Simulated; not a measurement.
Ionisation ladder of antimony, from Sb22+ to Sb43+. Each ion is in the ground configuration listed by NIST, and IE = E(next ion) - E(this ion). Method: scalar-relativistic Kohn-Sham, r2SCAN, spin-polarised, spherical densities, finite nucleus; open shells are filled with parallel spins first (spin-orbit coupling, left out, can overturn this in heavy ions); meta-GGA in the generalised Kohn-Sham scheme; Fermi nuclear charge, rms radius 4.6802 fm; computed with a radial shooting solver on a logarithmic mesh with Libxc functionals.

| species | configuration | E (hartree) | IE, Delta-SCF (eV) | <r> HOMO (bohr) | IE, NIST (eV) | kind | error (eV) |
|---|---|---|---|---|---|---|---|
| Sb22+ | [Ar] 3d10 4s1 | -6267.09425 | 694.51 | 0.686 | 693.3 | semi-emp. | +1.2 |
| Sb23+ | [Ar] 3d10 | -6241.57162 | 1221.3 | 0.296 | 1214 | theory | +7.3 |
| Sb24+ | [Ar] 3d9 | -6196.68797 | 1293.1 | 0.292 | 1285 | theory | +8.1 |
| Sb25+ | [Ar] 3d8 | -6149.16599 | 1366.0 | 0.288 | 1360 | theory | +6.0 |
| Sb26+ | [Ar] 3d7 | -6098.96543 | 1439.9 | 0.285 | 1441 | theory | -1.1 |
| Sb27+ | [Ar] 3d6 | -6046.05018 | 1514.5 | 0.282 | 1518 | theory | -3.5 |
| Sb28+ | [Ar] 3d5 | -5990.39150 | 1620.7 | 0.276 | 1606 | theory | +14.7 |
| Sb29+ | [Ar] 3d4 | -5930.83370 | 1700.5 | 0.273 | 1698 | theory | +2.5 |
| Sb30+ | [Ar] 3d3 | -5868.34126 | 1781.4 | 0.270 | 1781 | theory | +0.4 |
| Sb31+ | [Ar] 3d2 | -5802.87709 | 1863.1 | 0.267 | 1869 | theory | -5.9 |
| Sb32+ | [Ar] 3d1 | -5734.40810 | 1945.6 | 0.264 | 1954 | theory | -8.4 |
| Sb33+ | [Ar] | -5662.90790 | 2214.8 | 0.294 | 2190 | theory | +24.8 |
| Sb34+ | [Ne] 3s2 3p5 | -5581.51728 | 2287.5 | 0.292 | 2266 | theory | +21.5 |
| Sb35+ | [Ne] 3s2 3p4 | -5497.45348 | 2358.8 | 0.290 | 2349 | theory | +9.8 |
| Sb36+ | [Ne] 3s2 3p3 | -5410.76882 | 2462.4 | 0.287 | 2428 | theory | +34.4 |
| Sb37+ | [Ne] 3s2 3p2 | -5320.27661 | 2537.8 | 0.285 | 2567 | theory | -29.2 |
| Sb38+ | [Ne] 3s2 3p1 | -5227.01573 | 2611.6 | 0.283 | 2654 | theory | -42.4 |
| Sb39+ | [Ne] 3s2 | -5131.04010 | 2818.2 | 0.291 | 2815 | theory | +3.2 |
| Sb40+ | [Ne] 3s1 | -5027.47391 | 2901.5 | 0.289 | 2900.0 | semi-emp. | +1.5 |
| Sb41+ | [Ne] | -4920.84453 | 6814.6 | 0.105 | 6714 | theory | +100.6 |
| Sb42+ | [He] 2s2 2p5 | -4670.41345 | 7020.2 | 0.104 | 6929 | theory | +91.2 |
| Sb43+ | [He] 2s2 2p4 | -4412.42698 | 7220.1 | 0.103 | 7167 | theory | +53.1 |

Reference values: NIST Atomic Spectra Database (exp. = measured, semi-emp. = semi-empirical, theory = theoretical value adopted there). The ionisation energy per charge of the ion left behind rises most, in proportion, at Sb41+ ([Ne]), from 70.769 to 162.25 eV. Open shells are spherical and high-spin; term and fine-structure splittings are not resolved. Spin-orbit splitting is averaged out at the scalar-relativistic level.

Timing: 23 timed runs behind this took 0.05 to 0.12 s of wall time each (median 0.09 s), on one thread (processor not recorded).
